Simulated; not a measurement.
The numbers below are computed, except where a source is named.
Neutral dubnium, 105 electrons, occupied as [Rn] 5f14 6d3 7s2 (the NIST ground configuration).

Level of theory: Dirac Kohn-Sham, B86b exchange with PBE correlation, spin-unpolarised, spherical densities, point nucleus; open shells fill j = l - 1/2 first (a radial shooting solver on a logarithmic mesh with Libxc functionals).

Energy parts (eV):
| part | energy |
|---|---|
| total | -1082887.06 |
| kinetic | 1467027.34 |
| electron-nucleus | -2927219.60 |
| Hartree | 394199.92 |
| exchange-correlation | -16894.72 |

Orbitals (lengths in bohr, moments of r in powers of bohr; r(max) is where P^2 peaks):
orbital  occ.  eigenvalue (eV)      <r>    r(max)      <r^2>   <1/r>
1s1/2       2        -161825.3  0.01100  0.006165  0.0001742   162.0
2s1/2       2        -31882.34  0.04529   0.03894   0.002509   42.32
2p1/2       2        -30833.66  0.03589   0.02651   0.001671   42.04
2p3/2       4        -23239.02  0.04810   0.03734   0.002825   26.61
3s1/2       2        -8372.379   0.1191    0.1112    0.01643   15.02
3p1/2       2        -7903.200   0.1111    0.1021    0.01456   14.86
3p3/2       4        -6093.375   0.1328    0.1232    0.02056   10.74
3d3/2       4        -5405.789   0.1136   0.09370    0.01516   10.65
3d5/2       6        -5073.982   0.1197   0.09904    0.01671   9.960
4s1/2       2        -2294.588   0.2564    0.2464    0.07441   6.408
4p1/2       2        -2076.814   0.2530    0.2416    0.07311   6.274
4p3/2       4        -1574.869   0.2937    0.2809    0.09802   4.873
4d3/2       4        -1247.228   0.2862    0.2672    0.09432   4.702
4d5/2       6        -1161.354   0.2974    0.2777     0.1017   4.459
4f5/2       6        -729.9099   0.2782    0.2296    0.08961   4.232
4f7/2       8        -705.3889   0.2835    0.2340    0.09292   4.141
5s1/2       2        -549.0727   0.5151    0.4965     0.2969   2.927
5p1/2       2        -457.1071   0.5283    0.5049     0.3138   2.805
5p3/2       4        -321.5299   0.6120    0.5815     0.4206   2.263
5d3/2       4        -190.9669   0.6599    0.6090     0.4944   2.048
5d5/2       6        -171.2912   0.6872    0.6320     0.5361   1.947
6s1/2       2         -82.8496    1.111     1.022      1.380   1.234
6p1/2       2         -53.9249    1.222     1.096      1.679   1.106
6p3/2       4         -31.3215    1.496     1.311      2.527  0.8670
5f5/2       6         -24.0145   0.8898    0.7160     0.9465   1.484
5f7/2       8         -20.6899   0.9169    0.7311      1.009   1.440
7s1/2       2          -6.1685    3.154     2.657      11.31  0.4008
6d3/2       3          -3.2016    2.470     1.777      7.440  0.5336
6d5/2       0          -2.1386    2.771     1.923      9.512  0.4786

The highest occupied level is 6d3/2 at -3.202 eV. The density falls to 0.001 e/bohr^3 at r = 4.88 bohr. For comparison, the ionisation energy in NIST's Atomic Spectra Database is 6.8 eV (theoretical). In exact Kohn-Sham theory the highest level is minus the ionisation energy, but local and semilocal functionals leave it too shallow, through self-interaction and a potential that decays too fast; potentials with the right tail come closer. Summed over all electrons, <r^2> = 86.29 bohr^2, which gives a Langevin (diamagnetic) susceptibility term of -68.3 x 10^-6 cm^3/mol.

Beside tabulated values, note that spin-unpolarised runs miss the spin-polarisation part of the exchange energy of open shells.

Run time: the calculation behind this needed 0.43 s (wall time) on one thread (processor not recorded).
